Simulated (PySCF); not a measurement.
**Vertical ionisation of several complexes**

Computed with PySCF 2.14.0, PBE0, def2-SVP on the ligands and scalar-relativistic core potentials on the metal (def2; Stuttgart 1997 for actinides; CRENBL for Ra), no spin-orbit coupling, vacuum. One electron is taken off at the relaxed geometry; the lower of the one or two spin states computed is given. Charges are Mulliken's.

| compound | state | point group | M–first ligand (Å) | ionisation energy (eV) | −ε(HOMO) (eV) | state after | change of charge on M (e) | spin on M after (e) |
| --- | --- | --- | --- | --- | --- | --- | --- | --- |
| [Pb(CH3)3]+ | singlet | C1 | 2.216 | 14.93 | 13.00 | doublet | 0.19 | 0.22 |
| [Pb(Cp)]+ | singlet | C5v | 2.570 | 14.24 | 12.33 | doublet | 0.32 | 0.11 |
| [CeH3(NH3)]+ | singlet | C3v | 1.920 | 14.43 | 12.46 | doublet | 0.25 | 0.11 |
| [Hf(OH)3]+ | singlet | C3v | 1.875 | 16.43 | 14.17 | doublet | 0.24 | -0.19 |
| [Hg(mal)]+ | singlet | C2v | 2.141 | 14.36 | 12.31 | doublet | 0.22 | -0.02 |

(1) What follows for compound [Tl(NH2)2]+, state singlet, point group C2, M–first ligand (Å) 2.019?

One start shape was tried for each compound. Distances are means of the shortest metal–ligand contacts. Open shells may have lower solutions than those found. Not shown here to be minima: [Pb(CH3)3]+. Unstable modes were found for [CeH3(NH3)]+. Ligands: Cp cyclopentadienyl, mal malondialdehyde enolate.

## Answers

(1) ionisation energy (eV): 15.26, −ε(HOMO) (eV): 13.19, state after: doublet, change of charge on M (e): 0.28, spin on M after (e): -0.14.

Time and hardware: 18 timed runs behind this (inputs of 7 to 13 atoms) needed 1.6 to 56 s of wall time each (median 15 s), on 2 threads of various AMD EPYC and Arm Neoverse processors. The hosts were shared with other jobs.
